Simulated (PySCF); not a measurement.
## Cost of property runs on `N[CH2][SnH3]`, CH7NSn

Cartesian coordinates in Å; atom numbers follow the order of the lines, from 1:
```xyz
10

N    -1.6849    0.3549   -0.1316
C    -0.6368   -0.6224   -0.3230
Sn    1.3821    0.0415    0.2205
H    -1.5165    1.1993   -0.6738
H    -1.7576    0.6409    0.8423
H    -0.6139   -0.9423   -1.3761
H    -0.8615   -1.5265    0.2635
H     1.7699    1.4207   -0.7340
H     1.3499    0.5512    1.8647
H     2.6192   -1.1382    0.0267
```

Runs (PySCF with density-fitted X2C routines, SCF included, shared hosts):
| run | property | level | basis functions | hardware |
| --- | --- | --- | --- | --- |
| 1 | NMR shieldings | PBE0/pcJ-1 (dyall-v2z on Sn), spin–orbit X2C | 245 | 1 thread of an Intel Xeon Platinum 8488C, shared host |
| 2 | NMR shieldings | PBE0/pcJ-1 (dyall-v2z on Sn), non-relativistic | 245 | 1 thread of an Intel Xeon Platinum 8488C, shared host |
| 3 | NMR shieldings | PBE0/pcJ-1 (dyall-v2z on Sn), scalar X2C | 245 | 1 thread of an Intel Xeon Platinum 8488C, shared host |
| 4 | spin–spin couplings from atom 3 | PBE0/pcJ-1 (dyall-v2z on Sn), spin–orbit X2C | 245 | 1 thread of an Intel Xeon Platinum 8488C, shared host |
| 5 | spin–spin couplings from atom 3 | PBE0/pcJ-1 (dyall-v2z on Sn), non-relativistic | 245 | 1 thread of an Intel Xeon Platinum 8488C, shared host |
| 6 | core binding energies (1 hole) | PBE0/pcJ-1 (dyall-v2z on Sn), spin–orbit X2C | 245 | 1 thread of an Intel Xeon Platinum 8488C, shared host |

**Question.** Roughly how long does each take and how much memory does it need?

**Answer.** 
| run | wall time | peak memory (GiB) | scalar SCF cycles | cycles in spinor form |
| --- | --- | --- | --- | --- |
| 1 | 98 s | 1.4 | 11 | 8 |
| 2 | 32 s | 1.2 | 11 | 0 |
| 3 | 36 s | 1.2 | 11 | 0 |
| 4 | 90 s | 0.98 | 11 | 8 |
| 5 | 59 s | 0.99 | 11 | 2 |
| 6 | 65 s | 1.1 | 11 | 17 |

Times from shared hosts are rough. Couplings, EPR and core holes use the spinor form of the SCF at every level.
